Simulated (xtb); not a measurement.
xtb input (GFN1-xTB):

```bash
xtb mol.xyz --gfn 1 --sp --chrg 0 --uhf 1
```
mol.xyz:
```
14

C     -1.58722249    -0.80952914    -0.38908962
C     -0.48787175     0.05899575     0.21979378
C     -0.42384481     1.43919865    -0.42801241
C      0.86316285    -0.65570489     0.11768014
O      1.92475347    -0.02209898     0.68583766
H     -2.56300861    -0.33247512    -0.28641935
H     -1.64188098    -1.78829026     0.09315440
H     -1.40967196    -0.97163039    -1.45621544
H     -0.69486554     0.18551367     1.28812278
H     -0.25903882     1.35279358    -1.50626041
H      0.39196110     2.02755006    -0.00737432
H     -1.35544788     1.98720571    -0.27682986
H      0.80810495    -1.69410506     0.49404897
H      1.14047726    -0.78753250    -0.95115926
```

Output:

```
-----------------------------------------------------------
     |                   =====================                   |
     |                           x T B                           |
     |                   =====================                   |
     |                         S. Grimme                         |
     |          Mulliken Center for Theoretical Chemistry        |
     |                    University of Bonn                     |
      -----------------------------------------------------------

   xtb is free software: you can redistribute it and/or modify it under
   the terms of the GNU Lesser General Public License as published by
   the Free Software Foundation, either version 3 of the License, or
   (at your option) any later version.

   xtb is distributed in the hope that it will be useful,
   but WITHOUT ANY WARRANTY; without even the implied warranty of
   MERCHANTABILITY or FITNESS FOR A PARTICULAR PURPOSE.  See the
   GNU Lesser General Public License for more details.

   Cite this work as:
   * C. Bannwarth, E. Caldeweyher, S. Ehlert, A. Hansen, P. Pracht,
     J. Seibert, S. Spicher, S. Grimme, WIREs Comput. Mol. Sci., 2020, 11,
     e01493. DOI: 10.1002/wcms.1493

   for GFN2-xTB:
   * C. Bannwarth, S. Ehlert and S. Grimme., J. Chem. Theory Comput., 2019,
     15, 1652-1671. DOI: 10.1021/acs.jctc.8b01176
   for GFN1-xTB:
   * S. Grimme, C. Bannwarth, P. Shushkov, J. Chem. Theory Comput., 2017,
     13, 1989-2009. DOI: 10.1021/acs.jctc.7b00118
   for GFN0-xTB:
   * P. Pracht, E. Caldeweyher, S. Ehlert, S. Grimme, ChemRxiv, 2019, preprint.
     DOI: 10.26434/chemrxiv.8326202.v1
   for GFN-FF:
   * S. Spicher and S. Grimme, Angew. Chem. Int. Ed., 2020, 59, 15665-15673.
     DOI: 10.1002/anie.202004239

   for ALPB and GBSA implicit solvation:
   * S. Ehlert, M. Stahn, S. Spicher, S. Grimme, J. Chem. Theory Comput.,
     2021, 17, 4250-4261. DOI: 10.1021/acs.jctc.1c00471

   for ddCOSMO and CPCM-X implicit solvation:
   * M. Stahn, S. Ehlert, S. Grimme, J. Phys. Chem. A,
     2023, XX, XXXX-XXXX. DOI: 10.1021/acs.jpca.3c04382

   for DFT-D4:
   * E. Caldeweyher, C. Bannwarth and S. Grimme, J. Chem. Phys., 2017,
     147, 034112. DOI: 10.1063/1.4993215
   * E. Caldeweyher, S. Ehlert, A. Hansen, H. Neugebauer, S. Spicher,
     C. Bannwarth and S. Grimme, J. Chem. Phys., 2019, 150, 154122.
     DOI: 10.1063/1.5090222
   * E. Caldeweyher, J.-M. Mewes, S. Ehlert and S. Grimme, Phys. Chem. Chem. Phys.
     2020, 22, 8499-8512. DOI: 10.1039/D0CP00502A

   for sTDA-xTB:
   * S. Grimme and C. Bannwarth, J. Chem. Phys., 2016, 145, 054103.
     DOI: 10.1063/1.4959605

   in the mass-spec context:
   * V. Asgeirsson, C. Bauer and S. Grimme, Chem. Sci., 2017, 8, 4879.
[...]
         :: gradient norm              0.059711418028 Eh/a0 ::
         :: HOMO-LUMO gap              8.008959323711 eV    ::
         ::.................................................::
         :: SCC energy               -18.101071495051 Eh    ::
         :: -> electrostatic           0.050794156480 Eh    ::
         :: repulsion energy           0.191957563285 Eh    ::
         :: dispersion energy         -0.004402660582 Eh    ::
         :: halogen bond corr.         0.000000000000 Eh    ::
         :: add. restraining           0.000000000000 Eh    ::
         :: total charge              -0.000000000000 e     ::
         :::::::::::::::::::::::::::::::::::::::::::::::::::::

           -------------------------------------------------
          |                Property Printout                |
           -------------------------------------------------

    * Orbital Energies and Occupations

         #    Occupation            Energy/Eh            Energy/eV
      -------------------------------------------------------------
         1        2.0000           -0.7553348             -20.5537
       ...           ...                  ...                  ...
         4        2.0000           -0.6480594             -17.6346
         5        2.0000           -0.6213257             -16.9071
         6        2.0000           -0.5913676             -16.0919
         7        2.0000           -0.5726468             -15.5825
         8        2.0000           -0.5685596             -15.4713
         9        2.0000           -0.5537345             -15.0679
        10        2.0000           -0.5309418             -14.4477
        11        2.0000           -0.5244153             -14.2701
        12        2.0000           -0.5145731             -14.0022
        13        2.0000           -0.4977402             -13.5442
        14        2.0000           -0.4915379             -13.3754
        15        1.8590           -0.4459711             -12.1355
        16        1.1410           -0.4425374             -12.0421 (HOMO)
        17                         -0.1482136              -4.0331 (LUMO)
        18                         -0.1368308              -3.7234
        19                         -0.1352031              -3.6791
        20                         -0.1119756              -3.0470
        21                         -0.0865605              -2.3554
        22                         -0.0772583              -2.1023
        23                         -0.0697731              -1.8986
        24                         -0.0589402              -1.6038
        25                         -0.0540173              -1.4699
        26                          0.0626680               1.7053
        27                          0.0718006               1.9538
       ...                                ...                  ...
        38                          0.4593292              12.4990
      -------------------------------------------------------------
                  HL-Gap            0.2943238 Eh            8.0090 eV
             Fermi-level           -0.3698149 Eh          -10.0632 eV

  Mulliken/CM5 charges         n(s)   n(p)   n(d)
     1C    -0.10085 -0.24992   1.015  3.086  0.000
     2C    -0.01089 -0.08237   1.064  2.947  0.000
     3C    -0.08470 -0.23285   1.011  3.074  0.000
     4C     0.23645  0.16345   1.003  2.760  0.000
     5O    -0.48313 -0.54187   1.797  4.686  0.000
     6H     0.04402  0.09585   0.956  0.000  0.000
     7H     0.03382  0.08551   0.966  0.000  0.000
     8H     0.03072  0.08281   0.969  0.000  0.000
     9H     0.05193  0.11210   0.948  0.000  0.000
    10H     0.02907  0.08149   0.971  0.000  0.000
    11H     0.05554  0.11011   0.944  0.000  0.000
    12H     0.03464  0.08645   0.965  0.000  0.000
    13H     0.05790  0.12008   0.942  0.000  0.000
    14H     0.10546  0.16915   0.895  0.000  0.000

Wiberg/Mayer (AO) data.
largest (>0.10) Wiberg bond orders for each atom

 ---------------------------------------------------------------------------
     #   Z sym  total        # sym  WBO       # sym  WBO       # sym  WBO
 ---------------------------------------------------------------------------
     1   6 C    3.993 --     2 C    1.010     8 H    0.986     7 H    0.985
                             6 H    0.980
     2   6 C    3.947 --     1 C    1.010     3 C    1.004     9 H    0.954
                             4 C    0.930
     3   6 C    3.987 --     2 C    1.004    10 H    0.986    12 H    0.983
                            11 H    0.981
     4   6 C    3.893 --     5 O    1.224     2 C    0.930    13 H    0.893
                            14 H    0.820
     5   8 O    1.469 --     4 C    1.224
     6   1 H    1.000 --     1 C    0.980
     7   1 H    1.003 --     1 C    0.985
     8   1 H    1.003 --     1 C    0.986
     9   1 H    1.002 --     2 C    0.954
    10   1 H    1.002 --     3 C    0.986
    11   1 H    1.006 --     3 C    0.981
    12   1 H    1.000 --     3 C    0.983
    13   1 H    0.974 --     4 C    0.893
    14   1 H    0.951 --     4 C    0.820
 ---------------------------------------------------------------------------

Topologies differ in total number of bonds
Writing topology from bond orders to xtbtopo.mol

 dipole moment from electron density (au)
     X       Y       Z
  -1.3893  -0.6377  -0.7730  total (Debye):    4.354

           -------------------------------------------------
          | TOTAL ENERGY              -17.913516592349 Eh   |
          | GRADIENT NORM               0.059711418028 Eh/α |
          | HOMO-LUMO GAP               8.008959323711 eV   |
           -------------------------------------------------

------------------------------------------------------------------------
------------------------------------------------------------------------
 total:
 SCF:
Note: The following floating-point exceptions are signalling: IEEE_DENORMAL
normal termination of xtb
```
